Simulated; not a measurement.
```yaml
crystal:
  periodic: [false, false, false]
  atoms:
    - {symbol: Pb, position_ang: [-1.966743, 0.615147, 1.789772]}
    - {symbol: Pb, position_ang: [1.692180, 1.294288, -0.168767]}
    - {symbol: Pb, position_ang: [-0.475896, -1.224654, -1.685446]}
    - {symbol: Se, position_ang: [-1.092235, 1.400138, -0.763924]}
    - {symbol: Br, position_ang: [1.625377, 0.418336, -3.018283]}
    - {symbol: Br, position_ang: [-2.094200, -2.051745, 0.864084]}
    - {symbol: Br, position_ang: [1.677106, -1.569818, 0.209767]}
    - {symbol: Br, position_ang: [0.634421, 1.118316, 2.772796]}
basis:
  gaussian: {orbitals: def2-TZVP}
magnetization: {spin_polarized: true, initial_magnetization: 2}
hamiltonian: {xc: pbe0, dispersion: d4}
scf: {omitted_lower_state_checks: [starts]}
output: {orbitals: {seedname: orbitals}}
```

```sh
$ dft run in.yaml --threads 6 --pin off --events-out ev --progress --plain --max-ram 7833MiB
```

**Question.** Does this run fit into the memory that it is given?

**Answer.** No. It has 390 basis functions, and the program plans for 9 GiB where 8 GiB are given.

The PBE0-D4/def2-TZVP single point behind this (8 atoms in its input) lasted 4.7 s of wall time on 6 threads of Intel Xeon at 2.7 GHz. The host was shared with other jobs. The program was a development build.
